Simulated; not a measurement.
Program: an electronic-structure code. Geometries: PBE0-D4/def2-TZVP. ΔE: electronic, gas phase. CCSD(T)/CBS is the MP2 limit (def2-TZVPP, def2-QZVPP) plus CCSD(T) − MP2 in def2-TZVPP, frozen cores. DFT in def2-TZVPP. B3LYP here is the variant with VWN-RPA as its local correlation; programs differ in this. def2 core potentials past Kr. For Sn, Te outer-core shells are correlated without core-valence functions, which leaves a few kJ/mol of doubt a bond. One conformer a species, not always the lowest.

Consider the formal exchange of groups at a C–Te bond: `OB(O)[Te]C(F)(F)F` + `[SnH4]` → `F[C](F)(F)[SnH3]` + `OB(O)[TeH]`.

| level | ΔE (kJ/mol) | difference from CCSD(T)/CBS |
| --- | --- | --- |
| PBE-D4 | 1.4 | 5.1 |
| r2SCAN-D4 | 1.2 | 4.9 |
| B3LYP-D4 | 1.4 | 5.1 |
| B2PLYP | -2.3 | 1.4 |
| r2SCAN | 0.1 | 3.8 |
| HF/def2-TZVPP | -8.6 | -4.9 |
| CCSD/def2-TZVPP | -3.8 | -0.1 |
| CCSD(T)/def2-TZVPP | -1.6 | 2.1 |
| HF/CBS(def2) | -9.1 | -5.4 |
| MP2/CBS(def2) | -2.9 | 0.8 |
| CCSD(T)/CBS | -3.7 | 0 |

Largest T1 diagnostic among the species: 0.013.

The D4 term adds +5.4 kJ/mol with B3LYP and +3.0 kJ/mol with PBE0; it sums over pairs of atoms, weighted by their polarisabilities, and B3LYP, whose exchange is more repulsive, gets the larger term. In def2-TZVPP, CCSD(T) changes the Hartree–Fock value by +7.0 kJ/mol (the triples alone add +2.2 kJ/mol) and MP2 changes it by +7.7 kJ/mol.

CCSD(T)/CBS has its own doubt, a few kJ/mol and more with outer-core shells, so smaller differences from it don't rank the levels.

Wall-clock times of runs on species here (5 to 10 atoms): PBE0-D4/def2-TZVPP single point (4 runs), 0.6 to 2.5 s each on 2 to 4 threads, plus one NVIDIA H100 GPU for one of the runs; PBE0-D4/def2-TZVP vibrational analysis (3 runs), 22 s to 1.8 min each on 2 to 4 threads. They ran on AMD EPYC 7R13 or Arm Neoverse V1 (where recorded). Some hosts and some GPUs were shared with other jobs. The program was a development build.
